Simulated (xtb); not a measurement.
xtb input (GFN1-xTB):

```bash
xtb mol.xyz --gfn 1 --opt tight --chrg 0 --uhf 0
```
mol.xyz:
```
3

Pb     0.00287726     0.00331022     0.46954697
Cl     1.23637282     1.42415907    -1.15015183
Cl    -1.25025137    -1.44012601    -1.11472177
```

Output:

```
-----------------------------------------------------------
     |                   =====================                   |
     |                           x T B                           |
     |                   =====================                   |
     |                         S. Grimme                         |
     |          Mulliken Center for Theoretical Chemistry        |
     |                    University of Bonn                     |
      -----------------------------------------------------------

   xtb is free software: you can redistribute it and/or modify it under
   the terms of the GNU Lesser General Public License as published by
   the Free Software Foundation, either version 3 of the License, or
   (at your option) any later version.

   xtb is distributed in the hope that it will be useful,
   but WITHOUT ANY WARRANTY; without even the implied warranty of
   MERCHANTABILITY or FITNESS FOR A PARTICULAR PURPOSE.  See the
   GNU Lesser General Public License for more details.

   Cite this work as:
   * C. Bannwarth, E. Caldeweyher, S. Ehlert, A. Hansen, P. Pracht,
     J. Seibert, S. Spicher, S. Grimme, WIREs Comput. Mol. Sci., 2020, 11,
     e01493. DOI: 10.1002/wcms.1493

   for GFN2-xTB:
   * C. Bannwarth, S. Ehlert and S. Grimme., J. Chem. Theory Comput., 2019,
     15, 1652-1671. DOI: 10.1021/acs.jctc.8b01176
   for GFN1-xTB:
   * S. Grimme, C. Bannwarth, P. Shushkov, J. Chem. Theory Comput., 2017,
     13, 1989-2009. DOI: 10.1021/acs.jctc.7b00118
   for GFN0-xTB:
   * P. Pracht, E. Caldeweyher, S. Ehlert, S. Grimme, ChemRxiv, 2019, preprint.
     DOI: 10.26434/chemrxiv.8326202.v1
   for GFN-FF:
   * S. Spicher and S. Grimme, Angew. Chem. Int. Ed., 2020, 59, 15665-15673.
     DOI: 10.1002/anie.202004239

   for ALPB and GBSA implicit solvation:
   * S. Ehlert, M. Stahn, S. Spicher, S. Grimme, J. Chem. Theory Comput.,
     2021, 17, 4250-4261. DOI: 10.1021/acs.jctc.1c00471

   for ddCOSMO and CPCM-X implicit solvation:
   * M. Stahn, S. Ehlert, S. Grimme, J. Phys. Chem. A,
     2023, XX, XXXX-XXXX. DOI: 10.1021/acs.jpca.3c04382

   for DFT-D4:
   * E. Caldeweyher, C. Bannwarth and S. Grimme, J. Chem. Phys., 2017,
     147, 034112. DOI: 10.1063/1.4993215
   * E. Caldeweyher, S. Ehlert, A. Hansen, H. Neugebauer, S. Spicher,
     C. Bannwarth and S. Grimme, J. Chem. Phys., 2019, 150, 154122.
     DOI: 10.1063/1.5090222
   * E. Caldeweyher, J.-M. Mewes, S. Ehlert and S. Grimme, Phys. Chem. Chem. Phys.
     2020, 22, 8499-8512. DOI: 10.1039/D0CP00502A

   for sTDA-xTB:
   * S. Grimme and C. Bannwarth, J. Chem. Phys., 2016, 145, 054103.
     DOI: 10.1063/1.4959605

   in the mass-spec context:
   * V. Asgeirsson, C. Bauer and S. Grimme, Chem. Sci., 2017, 8, 4879.
[...]
        14                         -0.0054467              -0.1482
       ...                                ...                  ...
        22                          0.0595457               1.6203
      -------------------------------------------------------------
                  HL-Gap            0.1259840 Eh            3.4282 eV
             Fermi-level           -0.3817496 Eh          -10.3879 eV

 SCC (total)                   0 d,  0 h,  0 min,  0.002 sec
 SCC setup                      ...        0 min,  0.000 sec (  1.689%)
 Dispersion                     ...        0 min,  0.000 sec (  0.509%)
 classical contributions        ...        0 min,  0.000 sec (  0.151%)
 integral evaluation            ...        0 min,  0.001 sec ( 34.667%)
 iterations                     ...        0 min,  0.000 sec ( 13.429%)
 molecular gradient             ...        0 min,  0.001 sec ( 46.788%)
 printout                       ...        0 min,  0.000 sec (  2.445%)

         :::::::::::::::::::::::::::::::::::::::::::::::::::::
         ::                     SUMMARY                     ::
         :::::::::::::::::::::::::::::::::::::::::::::::::::::
         :: total energy             -10.230800327363 Eh    ::
         :: gradient norm              0.000156814151 Eh/a0 ::
         :: HOMO-LUMO gap              3.428200199851 eV    ::
         ::.................................................::
         :: SCC energy               -10.233294179417 Eh    ::
         :: -> electrostatic           0.047608660239 Eh    ::
         :: repulsion energy           0.003596156923 Eh    ::
         :: dispersion energy         -0.001102304868 Eh    ::
         :: halogen bond corr.         0.000000000000 Eh    ::
         :: add. restraining           0.000000000000 Eh    ::
         :: total charge               0.000000000000 e     ::
         :::::::::::::::::::::::::::::::::::::::::::::::::::::

           -------------------------------------------------
          |                Property Printout                |
           -------------------------------------------------

    * Orbital Energies and Occupations

         #    Occupation            Energy/Eh            Energy/eV
      -------------------------------------------------------------
         1        2.0000           -0.8738560             -23.7788
         2        2.0000           -0.8685939             -23.6356
         3        2.0000           -0.7573811             -20.6094
         4        2.0000           -0.4840835             -13.1726
         5        2.0000           -0.4710804             -12.8188
         6        2.0000           -0.4661123             -12.6836
         7        2.0000           -0.4538637             -12.3503
         8        2.0000           -0.4506372             -12.2625
         9        2.0000           -0.4447416             -12.1020 (HOMO)
        10                         -0.3187575              -8.6738 (LUMO)
        11                         -0.1778149              -4.8386
        12                         -0.1723820              -4.6908
        13                         -0.0056586              -0.1540
        14                         -0.0054467              -0.1482
        15                         -0.0050443              -0.1373
        16                         -0.0047974              -0.1305
        17                         -0.0044455              -0.1210
        18                         -0.0031353              -0.0853
        19                         -0.0007123              -0.0194
        20                          0.0076009               0.2068
       ...                                ...                  ...
        22                          0.0595457               1.6203
      -------------------------------------------------------------
                  HL-Gap            0.1259840 Eh            3.4282 eV
             Fermi-level           -0.3817496 Eh          -10.3879 eV

  Mulliken/CM5 charges         n(s)   n(p)   n(d)
     1Pb    0.77007  0.80077   1.976  1.253  0.000
     2Cl   -0.38504 -0.40038   1.961  5.430 -0.006
     3Cl   -0.38504 -0.40039   1.961  5.430 -0.006

Wiberg/Mayer (AO) data.
largest (>0.10) Wiberg bond orders for each atom

 ---------------------------------------------------------------------------
     #   Z sym  total        # sym  WBO       # sym  WBO       # sym  WBO
 ---------------------------------------------------------------------------
     1  82 Pb   1.881 --     2 Cl   0.941     3 Cl   0.941
     2  17 Cl   0.985 --     1 Pb   0.941
     3  17 Cl   0.985 --     1 Pb   0.941
 ---------------------------------------------------------------------------

Topologies differ in total number of bonds
Writing topology from bond orders to xtbtopo.mol

 dipole moment from electron density (au)
     X       Y       Z
   0.0168   0.0193   2.7425  total (Debye):    6.971

           -------------------------------------------------
Note: The following floating-point exceptions are signalling: IEEE_DENORMAL
normal termination of xtb
          |                Geometry Summary                 |
           -------------------------------------------------

      molecular mass/u    :      278.1227832
   center of mass at/Å    :        0.0005702       0.0006560       0.0929997
  moments of inertia/u·Å² :        0.1490087E+03   0.2375442E+03   0.3865530E+03
rotational constants/cm⁻¹ :        0.1131318E+00   0.7096629E-01   0.4361015E-01

optimized geometry written to: xtbopt.xyz

           -------------------------------------------------
          | TOTAL ENERGY              -10.230800327363 Eh   |
          | GRADIENT NORM               0.000156814151 Eh/α |
          | HOMO-LUMO GAP               3.428200199851 eV   |
           -------------------------------------------------

------------------------------------------------------------------------
------------------------------------------------------------------------
 total:
 SCF:
 ANC optimizer:
```
